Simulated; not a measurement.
Basis sets compared for GaH2(CF3) (CH2F3Ga). Total charge 0; singlet. Geometry r2SCAN-D4/def2-SVP. The program on 4 threads of Arm Neoverse V1 on a shared host; times are rough, and most runs start from earlier orbitals.

```xyz
7

Ga    0.8750   -0.6622   -0.3983
H     1.0658   -2.0532    0.2735
H     1.6957   -0.1172   -1.6033
C    -0.6074    0.5007    0.3139
F    -0.8493    0.3378    1.6334
F    -1.7591    0.1701   -0.3355
F    -0.4207    1.8240    0.1162
```

The 6-31G sets use Cartesian d functions. B3LYP takes the VWN-RPA correlation.

Binding counts from free atoms (Ga doublet, H doublet, C triplet, F doublet) in the same basis, without a counterpoise term.

```
           level  functions  energy (Eh)  HOMO (eV)  LUMO (eV)  binding per atom (eV)  wall time
       HF/STO-3G         40   -2233.5335      -7.81       3.79                      –      0.2 s
        HF/6-31G         69   -2260.1338     -12.55       0.23                   1.87     0.35 s
 PBE-D4/def2-SVP         98   -2262.5443      -7.02      -2.98                   3.53      0.8 s
  B3LYP-D4/6-31G         69   -2263.2900      -8.43      -2.63                   3.09      0.9 s
PBE0-D4/def2-SVP         98   -2262.5832      -8.59      -2.22                   3.38      1.1 s
```

(1) Estimate the rows for PBE-D4/def2-TZVP, B3LYP-D4/def2-TZVP, PBE0-D4/def2-TZVP.

Results:

(1) 
```tsv
level	functions	energy (Eh)	HOMO (eV)	LUMO (eV)	binding per atom (eV)	wall time
PBE-D4/def2-TZVP	184	-2263.2030	-7.23	-3.07	3.44	1.6 s
B3LYP-D4/def2-TZVP	184	-2263.8777	-8.51	-2.59	3.27	2.3 s
PBE0-D4/def2-TZVP	184	-2263.2394	-8.70	-2.27	3.31	2.2 s
```
